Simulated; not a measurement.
Results of a calculation; reference values are marked as such.
Removal energies from the darmstadtium ion Ds3+, [Rn] 5f14 6d6 7s1, by Delta-SCF beside the eigenvalue of the level emptied. Code: a radial shooting solver on a logarithmic mesh with Libxc functionals. Model: scalar-relativistic Kohn-Sham, LDA (Slater exchange, Perdew-Wang correlation), spin-polarised, spherical densities, finite nucleus; Fermi nuclear charge, rms radius of each element as measured or else 0.836 A^(1/3) + 0.57 fm. Open shells are filled with parallel spins first.

removed from    final configuration  Delta-SCF (eV)  -eigenvalue (eV)
6d                [Rn] 5f14 6d5 7s1          41.934            36.082
7s                    [Rn] 5f14 6d6          42.077            37.329
6p            [Hg] 5f14 6p5 6d6 7s1          93.628            86.346
5f                [Rn] 5f13 6d6 7s1          101.01            90.756

Run times: 5 timed runs behind this needed 0.46 to 0.48 s of wall time each (median 0.47 s), on one thread (processor not recorded).
